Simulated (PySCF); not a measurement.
Spin–spin coupling constants

Molfile (atoms numbered from 1):
```
C5H9BF2
     RDKit          3D

 17 17  0  0  0  0  0  0  0  0999 V2000
    3.0134    1.5702   -0.0048 F   0  0  0  0  0  0  0  0  0  0  0  0
    2.8587    0.2666    0.1554 B   0  0  0  0  0  0  0  0  0  0  0  0
    3.9657   -0.4244    0.3667 F   0  0  0  0  0  0  0  0  0  0  0  0
    1.4641   -0.4268    0.0989 C   0  0  0  0  0  0  0  0  0  0  0  0
    0.2668    0.4969   -0.0935 C   0  0  0  0  0  0  0  0  0  0  0  0
   -1.0495   -0.2370   -0.1054 C   0  0  0  0  0  0  0  0  0  0  0  0
   -1.7135   -0.6029    1.1903 C   0  0  0  0  0  0  0  0  0  0  0  0
   -2.3117    0.4553    0.3084 C   0  0  0  0  0  0  0  0  0  0  0  0
    1.3499   -1.0290    1.0196 H   0  0  0  0  0  0  0  0  0  0  0  0
    1.5104   -1.1830   -0.7076 H   0  0  0  0  0  0  0  0  0  0  0  0
    0.3825    1.0663   -1.0317 H   0  0  0  0  0  0  0  0  0  0  0  0
    0.2496    1.2537    0.7096 H   0  0  0  0  0  0  0  0  0  0  0  0
   -1.1457   -0.9716   -0.9139 H   0  0  0  0  0  0  0  0  0  0  0  0
   -1.2283   -0.2823    2.1177 H   0  0  0  0  0  0  0  0  0  0  0  0
   -2.2236   -1.5668    1.2651 H   0  0  0  0  0  0  0  0  0  0  0  0
   -3.2360    0.2239   -0.2270 H   0  0  0  0  0  0  0  0  0  0  0  0
   -2.2337    1.4972    0.6335 H   0  0  0  0  0  0  0  0  0  0  0  0
  1  2  1  0
  2  3  1  0
  2  4  1  0
  4  5  1  0
  5  6  1  0
  6  7  1  0
  7  8  1  0
  8  6  1  0
  4  9  1  0
  4 10  1  0
  5 11  1  0
  5 12  1  0
  6 13  1  0
  7 14  1  0
  7 15  1  0
  8 16  1  0
  8 17  1  0
M  END
```

Method: B3LYP/pcJ-1 (spin–dipole term only in couplings to heteroatoms)//PBE0-D3(BJ)/def2-SVP, PySCF; isolated molecule, single conformer, non-relativistic. Couplings are averaged over pairs made equivalent by symmetry, fast rotation or ring inversion, so a value needn't be that of the named pair in this geometry, while other rotamers aren't included; one pair stands for each set, and the list holds a selection of those of at least 0.8 Hz over up to four bonds.

Isotopes: ¹³C, ¹H, ¹⁹F, ¹¹B.

```csv
pair,bonds,J (Hz)
"F1, B2",1,-141.8
"B2, C4",1,82.1
"C4, C5",1,36.6
"C4, H9",1,121.4
"C5, C6",1,46.2
"C5, H11",1,?
"C6, C7",1,15.4
"C6, H13",1,163.0
"C7, C8",1,14.9
"C7, H14",1,166.6
"C7, H15",1,?
"F1, F3",2,-216.2
"F1, C4",2,28.3
"B2, H9",2,-7.4
"C4, C6",2,?
"C4, H11",2,-2.5
"C5, H13",2,?
"C7, H17",2,-2.0
"F1, C5",3,?
"C4, C7",3,3.0
"C4, H13",3,?
"C5, H14",3,6.1
"H11, H13",3,?
"H13, H15",3,?
"H14, H16",3,6.2
"H14, H17",3,10.5
```

**Question.** Estimate the withheld couplings, with signs.

**Answer.** 
- ¹J(C5,H11) = 131.8 Hz (bond length 1.104 Å, sp3 carbon)
- ¹J(C7,H15) = 169.0 Hz (bond length 1.093 Å, sp3 carbon)
- ²J(C4,C6) = -0.8 Hz (angle at C5 113°)
- ²J(C5,H13) = 1.6 Hz (angle at C6 114°)
- ³J(F1,C5) = 2.9 Hz (mean over equivalent pairs that range from -0.6 to 6.4 Hz in this conformer)
- ³J(C4,H13) = 1.9 Hz (dihedral angle 61°)
- ³J(H11,H13) = 7.9 Hz (mean over equivalent pairs that range from 3.4 to 12.4 Hz in this conformer)
- ³J(H13,H15) = 9.2 Hz (dihedral angle 1°)

The B3LYP/pcJ-1 indirect spin-spin coupling run behind this (17 atoms in its input) took 92 s of wall time on one thread of Arm Neoverse V2, with a peak memory of 1.3 GiB. The host was shared, so the time is rough.
